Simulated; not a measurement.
**Molecular dynamics of CH3AsO**

The input (input.yaml):

```yaml
crystal:
  periodic: [false, false, false]
  atoms:
    - { symbol: C, position_ang: [0.10252, -0.403504, -0.569235] }
    - { symbol: O, position_ang: [-1.216283, 0.119465, -0.224049] }
    - { symbol: As, position_ang: [0.125184, 1.309956, 0.532807] }
    - { symbol: H, position_ang: [0.257352, -0.319522, -1.639569] }
    - { symbol: H, position_ang: [0.253131, -1.407392, -0.082651] }
    - { symbol: H, position_ang: [0.205431, 0.568783, 1.928234] }
basis:
  gaussian: { orbitals: def2-SVP }
hamiltonian:
  xc: blyp
  dispersion: d4
md:
  timestep: 2.5
  n_steps: 120
  ensemble: nvt_nose_hoover
  temperature: 500.0
  initial_velocities: maxwell_boltzmann
  seed: 703368
  nose_hoover: { tau: 300.0, chain_length: 1 }
scf:
  lower_state_search: "off"
```

Launched with:

```bash
$ dft run input.yaml --threads 1 --pin off --max-ram 2048MiB --backend cpu --events-out ev --progress --plain --runs-dir out
```

It goes on from the last frame of an earlier run, with new velocities.

Output, in part (step lines, the closing report, with atoms numbered from 0):

```
md step     0: t =     0.00 fs  T =   500.0 K  F+E_penalty+E_count = -63963.54320522 eV  E_kin = 0.258520 eV  conserved = -63963.28468522 eV  (18 SCF iters)
[... lines left out ...]
Total energy: -63959.61650307 eV, -2350.4725531028 hartree
Atom 0 at    -1.084105    -0.147512     0.838854 Å, force    -0.215386    -0.363458    -0.863028 eV/Å
Atom 1 at    -1.392406    -0.824777    -0.136527 Å, force     0.107807     0.321507     0.716378 eV/Å
Atom 2 at     0.265090     1.366843     0.684208 Å, force    -0.059144    -0.020494     0.345799 eV/Å
Atom 3 at     8.607818     5.599136   -30.233404 Å, force    -0.000006     0.000001     0.000039 eV/Å
Atom 4 at    -1.514048    -0.357741     1.866183 Å, force     0.166903     0.088959    -0.046232 eV/Å
Atom 5 at     0.158239     1.308931    -0.847449 Å, force    -0.000174    -0.026515    -0.152956 eV/Å
Dipole moment:    -0.415647    -0.055674     2.008238 e Å
```

The steps, from the saved trajectory:

```tsv
time (fs)	T (K)	potential energy less start (eV)	conserved less start (meV/atom)
0.0	500	0.000	0.00
10.0	518	-0.020	-1.78
20.0	238	0.289	25.48
30.0	693	0.488	97.78
40.0	1611	0.063	106.03
50.0	13175	5.177	1977.76
60.0	11918	5.322	1973.13
70.0	10939	5.101	1972.70
80.0	10129	4.584	1968.46
90.0	8668	4.341	1972.21
100.0	7000	4.181	1969.99
110.0	5219	4.236	1969.99
120.0	3650	4.371	1968.41
130.0	2730	4.359	1969.29
140.0	2122	4.277	1968.23
150.0	1759	4.144	1967.38
160.0	1347	4.105	1968.18
170.0	1175	3.979	1967.94
180.0	780	4.010	1968.10
190.0	433	4.088	1967.89
200.0	340	4.071	1968.09
210.0	342	4.008	1967.67
220.0	245	4.006	1967.79
230.0	251	3.960	1967.70
240.0	185	3.952	1967.66
250.0	107	3.967	1967.65
260.0	79	3.965	1967.66
270.0	94	3.940	1967.58
280.0	92	3.922	1967.43
290.0	50	3.931	1967.46
300.0	41	3.927	1967.40
```

All steps were run. The conserved energy changed by up to 2000 meV per atom, so the integration failed: the time step of 2.5 fs is too long for the fastest motions that this run met, and the later frames carry no physical meaning.

Parted: C1–H4 1.08 → 33.05 Å, O2–As3 1.95 → 2.87 Å. It ends as CH2AsO + H. Pairs count as bonded within 1.25 times the sum of covalent radii (0.12 Å more for H–H).

Last frame:

```xyz
6
Properties=species:S:1:pos:R:3
C -1.084 -0.147 0.839
O -1.392 -0.825 -0.137
As 0.265 1.367 0.684
H 8.608 5.599 -30.233
H -1.514 -0.358 1.866
H 0.158 1.309 -0.847
```

Time of the run: 2.3 min on 1 CPU thread of a shared host.
